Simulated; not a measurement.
Polarisability of the francium ion Fr7+, [Hg], at imaginary frequency. All-electron calculation, non-relativistic Kohn-Sham, PBE, spin-polarised, spherical densities, point nucleus; relativity is left out, which matters for an element this heavy. Program: a radial shooting solver on a logarithmic mesh with Libxc functionals. Response by self-consistent Sternheimer equations with the Hartree and adiabatic LDA kernel.

w (hartree),alpha1(iw) (bohr^3),alpha2(iw) (bohr^5)
0.00266,5.777,10.26
0.0143,5.774,10.26
0.0360,5.760,10.25
0.0697,5.713,10.23
0.118,5.599,10.18
0.186,5.362,10.07
0.280,4.932,9.832
0.413,4.271,9.377
0.605,3.436,8.555
0.892,2.587,7.216
1.35,1.866,5.381
2.12,1.282,3.420
3.59,0.7652,1.817
6.94,0.3309,0.7322
17.5,0.08661,0.1569

Static values: alpha1 = 5.777 bohr^3 (0.8560 angstrom^3; uncoupled 11.04), alpha2 = 10.26 bohr^5, alpha3 = 40.71 bohr^7. C6 = 22.36, C8 = 252.0, triple-dipole C9 = 83.80 atomic units. One-pole (London) frequency 4 C6 / (3 alpha1^2) = 0.894 hartree, against 3.398 for minus the highest occupied eigenvalue.

The run behind this needed 3.1 s on one thread (processor not recorded).
